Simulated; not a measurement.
One change: `N[Si](F)(Cl)Cl` becomes `F[SiH2]N[Si](F)(Cl)Cl`.

PBE0-D4/def2-TZVP geometries, multiplicity 1. Each molecule was computed in one conformer, which needn't be the lowest.

```csv
property,`N[Si](F)(Cl)Cl`
HOMO–LUMO gap (B3LYP/def2-TZVPP) / eV,8.34
"ideal-gas entropy at 298 K and 1 bar (rigid rotor, harmonic PBE0-D4/def2-TZVP) / J/(mol·K)",349
HOMO energy (ωB97M-V/def2-TZVPP) / eV,-10.87
LUMO energy (ωB97M-V/def2-TZVPP) / eV,2.02
HOMO energy (PBE0/def2-TZVPP) / eV,-8.48
HOMO–LUMO gap (ωB97M-V/def2-TZVPP) / eV,12.89
```

**Question.** Give the same properties after the change, and the shifts. (An estimate is asked.)

**Answer.** The calculation gave: 
```json
{"property": "HOMO–LUMO gap (B3LYP/def2-TZVPP) / eV", "`F[SiH2]N[Si](F)(Cl)Cl`": "8.42", "shift": "0.08"}
{"property": "ideal-gas entropy at 298 K and 1 bar (rigid rotor, harmonic PBE0-D4/def2-TZVP) / J/(mol·K)", "`F[SiH2]N[Si](F)(Cl)Cl`": "425", "shift": "76"}
{"property": "HOMO energy (ωB97M-V/def2-TZVPP) / eV", "`F[SiH2]N[Si](F)(Cl)Cl`": "-11.19", "shift": "-0.32"}
{"property": "LUMO energy (ωB97M-V/def2-TZVPP) / eV", "`F[SiH2]N[Si](F)(Cl)Cl`": "1.73", "shift": "-0.29"}
{"property": "HOMO energy (PBE0/def2-TZVPP) / eV", "`F[SiH2]N[Si](F)(Cl)Cl`": "-8.89", "shift": "-0.41"}
{"property": "HOMO–LUMO gap (ωB97M-V/def2-TZVPP) / eV", "`F[SiH2]N[Si](F)(Cl)Cl`": "12.91", "shift": "0.02"}
```

The zero-point energy changes by 30.5 kJ/mol with +9 modes. Modes under 60 cm⁻¹, often nearly free rotors, make the harmonic entropy too high.

B3LYP here is the variant with VWN-RPA as its local correlation; programs differ in this.

Wall times of runs on species here (7 to 10 atoms): PBE0-D4/def2-TZVPP single point (2 runs), 1.4 to 13 s each on 2 to 4 threads; PBE0-D4/def2-TZVP vibrational analysis (2 runs), 47 to 76 s each on 2 to 4 threads, plus one NVIDIA H100 GPU for one of the runs. The processor wasn't recorded. Some GPUs were shared, and the program was a development build.
